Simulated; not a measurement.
Results of a calculation; reference values are marked as such.
Species: Pa I. Configuration: [Rn] 5f2 6d1 7s2 (the NIST ground configuration).

Level of theory: scalar-relativistic Kohn-Sham, PBEsol, spin-unpolarised, spherical densities, point nucleus (a radial shooting solver on a logarithmic mesh with Libxc functionals).

Energy parts (hartree):
part                       energy
total                 -27199.2161
kinetic                31882.1279
electron-nucleus      -68770.9097
Hartree                10145.5854
exchange-correlation    -456.0197

Orbitals (lengths in bohr, moments of r in powers of bohr; r(max) is where P^2 peaks; r(90%) holds 90 % of the orbital's charge):
| orbital | occ. | eigenvalue (hartree) | r(max) | r(90%) |
|---|---|---|---|---|
| 1s | 2 | -4153.339 | 0.008276 | 0.0256 |
| 2s | 2 | -773.3197 | 0.04909 | 0.0909 |
| 2p | 6 | -644.5113 | 0.04185 | 0.0885 |
| 3s | 2 | -194.4811 | 0.1389 | 0.221 |
| 3p | 6 | -158.6442 | 0.1415 | 0.231 |
| 3d | 10 | -127.1195 | 0.1155 | 0.217 |
| 4s | 2 | -49.16714 | 0.3095 | 0.466 |
| 4p | 6 | -37.46141 | 0.3305 | 0.506 |
| 4d | 10 | -25.53362 | 0.3338 | 0.539 |
| 4f | 14 | -12.82194 | 0.2907 | 0.562 |
| 5s | 2 | -10.82707 | 0.6458 | 0.962 |
| 5p | 6 | -7.23365 | 0.7179 | 1.09 |
| 5d | 10 | -3.42024 | 0.8153 | 1.32 |
| 6s | 2 | -1.68059 | 1.382 | 2.14 |
| 6p | 6 | -0.82377 | 1.652 | 2.69 |
| 7s | 2 | -0.15413 | 3.549 | 6.00 |
| 6d | 1 | -0.08770 | 2.472 | 5.26 |
| 5f | 2 | -0.08718 | 1.113 | 2.69 |

The highest occupied level is 5f at -2.372 eV. The density falls to 0.001 e/bohr^3 at r = 5.42 bohr.

Timing: the run behind this took 0.19 s on one thread (processor not recorded).
